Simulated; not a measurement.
FGeH2I (`[F][GeH2][I]`). Charge 0, multiplicity 1. I: def2 effective core potential.

Cartesian coordinates in Å:
```
F -1.659 -0.024 0.457
Ge -0.046 -0.099 -0.173
I 1.443 1.017 1.484
H -0.052 0.689 -1.485
H 0.313 -1.583 -0.283
```

Q: List the harmonic frequencies (cm⁻¹, unscaled) at PBE0-D4/def2-TZVP. (An estimate is asked.)

A: the program gave: 155, 266, 502, 642, 702, 779, 847, 2183, 2200.

Q: Is this a minimum?

A: Yes, all 9 modes are real.

Q: Give the ideal-gas thermochemistry at 298.15 K and 1 bar (rigid rotor, harmonic oscillator; point group Cs, symmetry number 1).

A: Zero-point energy 49.5 kJ/mol; H(298) − E = 63.9 kJ/mol; entropy 315.1 J/(mol·K), of which translation 176.2, rotation 113.9, vibration 25.0; G(298) − E = -30.0 kJ/mol.

Q: And at 400, 500, 600, 800 and 1000 K?

A: 
```
T (K)  H − E (kJ/mol)  S (J/mol/K)  G − E (kJ/mol)
  400            71.2        335.9           -63.2
  500            78.9        353.2           -97.7
  600            87.2        368.3          -133.8
  800           104.9        393.7          -210.0
 1000           123.6        414.6          -290.9
```

Wall-clock times of runs on this molecule (5 atoms): PBE0-D4/def2-TZVP relaxation, 37 s; PBE0-D4/def2-TZVP vibrational analysis, 1.7 min. They ran on 2 threads (processor not recorded). The program was a development build.
